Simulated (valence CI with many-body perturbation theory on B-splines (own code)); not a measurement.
## Level structure of Fr LXXXIII

Calculated by relativistic CI+MBPT: three valence electrons over a frozen Dirac-Fock core [He], a basis of 9 s, 9 p, 8 d, 6 f, 3 g, 1 h functions for each j, with the one-electron correlation potential Σ1 (screened to all orders), the two-electron term Σ2, the three-electron term Σ3, Breit, model QED; selected single and double excitations, second order for the rest, scaled by the run's own slope (own B-spline code, finite nucleus).

No measured spectrum was set against this ion. As an estimate, large intervals hold to a few tenths of a per cent, small ones and those within an open d or f shell to about a per cent.

Levels 1 to 43 of 43, with energies above the lowest level, (2s^2 2p1/2) J=1/2. "Leading %" is the weight of the configuration and term that name the level; weights of strongly mixed levels are sums over their largest components and can fall short, so below about 35 % the name and the second component can differ from the true leading terms, or belong to a minority configuration. In the jj column 3d3/2^4 stands for four electrons in 3d with j = 3/2. Lifetimes count E1, E2, E3, M1 and M2 decay at the calculated energies, and are blank where another channel may lead or the interval is too uncertain; long ones can be off by a factor of two.

```
No.  Configuration  Term    J  E (× 10³ cm⁻¹)  Leading %  Second component              Leading jj  Lifetime
  1          2s²2p   ²P°  1/2            0.00        100                        2s^2 2p1/2 (100 %)          
  2          2s2p²    ⁴P  1/2          2938.1         47     32 % 2s2p² ²S      2s 2p1/2^2 (100 %)   24.6 ps
  3          2s²2p   ²P°  3/2           25135         99                         2s^2 2p3/2 (99 %)   2.54 ps
  4          2s2p²    ⁴P  3/2           27223         89      8 % 2s2p² ²D  2s 2p1/2 2p3/2 (100 %)   1.31 ps
  5          2s2p²    ²D  5/2           27570         65     35 % 2s2p² ⁴P  2s 2p1/2 2p3/2 (100 %)   67.5 ps
  6          2s2p²    ²P  1/2           28336         68     32 % 2s2p² ⁴P  2s 2p1/2 2p3/2 (100 %)   15.0 fs
  7          2s2p²    ²D  3/2           28342         60     39 % 2s2p² ²P  2s 2p1/2 2p3/2 (100 %)   15.9 fs
  8            2p³   ²P°  3/2           31354         49      27 % 2p³ ²D°    2p1/2^2 2p3/2 (99 %)   21.2 fs
  9          2s2p²    ⁴P  5/2           52502         65     35 % 2s2p² ²D      2s 2p3/2^2 (100 %)   66.5 fs
 10          2s2p²    ²S  1/2           53611         68     21 % 2s2p² ⁴P      2s 2p3/2^2 (100 %)   19.3 fs
 11          2s2p²    ²P  3/2           53616         58     32 % 2s2p² ²D      2s 2p3/2^2 (100 %)   10.1 fs
 12            2p³   ⁴S°  3/2           55974         56      44 % 2p³ ²D°   2p1/2 2p3/2^2 (100 %)   10.4 fs
 13            2p³   ²D°  5/2           56147        100                     2p1/2 2p3/2^2 (100 %)   10.8 fs
 14            2p³   ²P°  1/2           56751        100                     2p1/2 2p3/2^2 (100 %)   9.92 fs
 15            2p³   ²P°  3/2           81544         51      28 % 2p³ ²D°         2p3/2^3 (100 %)   6.94 fs
 16          2s²3s    ²S  1/2          126490         98                            2s^2 3s (98 %)   1.47 fs
 17          2s²3p   ²P°  1/2          127440         97                         2s^2 3p1/2 (97 %)   39.0 fs
 18         2s2p3s   ⁴P°  1/2          128470         86   13 % 2s2p3s ²P°      2s 2p1/2 3s (99 %)   1.63 fs
 19         2s2p3s   ⁴P°  3/2          128730         57   42 % 2s2p3s ²P°     2s 2p1/2 3s (100 %)   1.48 fs
 20         2s2p3s   ²P°  1/2          129060         95                        2s 2p1/2 3s (99 %)   1.81 fs
 21         2s2p3p    ⁴D  1/2          129260         72    22 % 2s2p3p ²P  2s 2p1/2 3p1/2 (100 %)   2.31 fs
 22         2s2p3p    ⁴D  3/2          129520         38    35 % 2s2p3p ²D  2s 2p1/2 3p1/2 (100 %)    936 as
 23         2s2p3p    ⁴P  1/2          130030         44    31 % 2s2p3p ²S   2s 2p1/2 3p1/2 (99 %)   1.67 fs
 24          2p²3s    ⁴P  1/2          131930         44     32 % 2p²3s ²S       2p1/2^2 3s (98 %)   1.84 fs
 25          2p²3p   ²P°  1/2          132660         47    37 % 2p²3p ⁴D°    2p1/2^2 3p1/2 (98 %)    588 as
 26          2s²3p   ²P°  3/2          134860         98                         2s^2 3p3/2 (98 %)   31.2 fs
 27          2s²3d    ²D  3/2          135420         98                         2s^2 3d3/2 (98 %)    270 as
 28         2s2p3p    ⁴P  3/2          136820         31    26 % 2s2p3p ⁴D  2s 2p1/2 3p3/2 (100 %)   3.17 fs
 29         2s2p3p    ²D  5/2          137070         36    35 % 2s2p3p ⁴D   2s 2p1/2 3p3/2 (86 %)   2.27 fs
 30         2s2p3p    ²D  3/2          137160         42    26 % 2s2p3p ²P  2s 2p1/2 3p3/2 (100 %)   1.44 fs
 31         2s2p3p    ²P  1/2          137190         45    21 % 2s2p3p ²S  2s 2p1/2 3p3/2 (100 %)    889 as
 32         2s2p3d   ⁴F°  3/2          137270         68   14 % 2s2p3d ²D°  2s 2p1/2 3d3/2 (100 %)   1.03 fs
 33          2s²3d    ²D  5/2          137340         85     6 % 2s2p3p ⁴D       2s^2 3d5/2 (85 %)    365 as
 34         2s2p3d   ⁴F°  5/2          137560         37   37 % 2s2p3d ²F°  2s 2p1/2 3d3/2 (100 %)   1.74 fs
 35         2s2p3d   ²P°  3/2          137720         30   24 % 2s2p3d ²D°  2s 2p1/2 3d3/2 (100 %)    232 as
 36         2s2p3d   ⁴D°  1/2          137760         52   42 % 2s2p3d ²P°  2s 2p1/2 3d3/2 (100 %)    223 as
 37         2s2p3d   ⁴P°  5/2          139230         32   30 % 2s2p3d ⁴D°  2s 2p1/2 3d5/2 (100 %)    318 as
 38         2s2p3d   ²F°  7/2          139500         42   35 % 2s2p3d ⁴F°  2s 2p1/2 3d5/2 (100 %)    323 as
 39         2s2p3d   ²P°  3/2          139610         38   29 % 2s2p3d ²D°   2s 2p1/2 3d5/2 (94 %)    336 as
 40         2s2p3d   ²F°  5/2          139610         44   27 % 2s2p3d ²D°  2s 2p1/2 3d5/2 (100 %)    322 as
 41          2p²3p   ²P°  3/2          140250         34    18 % 2p²3p ⁴D°    2p1/2^2 3p3/2 (93 %)   1.14 fs
 42          2p²3d    ²D  3/2          140650         43     31 % 2p²3d ⁴F    2p1/2^2 3d3/2 (98 %)   1.69 fs
 43          2p²3d    ²D  5/2          142620         37     18 % 2p²3d ⁴D    2p1/2^2 3d5/2 (98 %)    326 as
```

The ionisation energy to 2s² ¹S0 of the next ion comes out as 27582 eV (NIST: 27590 ± 170 eV (theoretical)). All 43 levels together are meant to be complete up to 142680 × 10³ cm⁻¹.

Time and hardware: the calculation behind this needed 10 s on one thread of Arm Neoverse V1. The host was shared with other jobs.
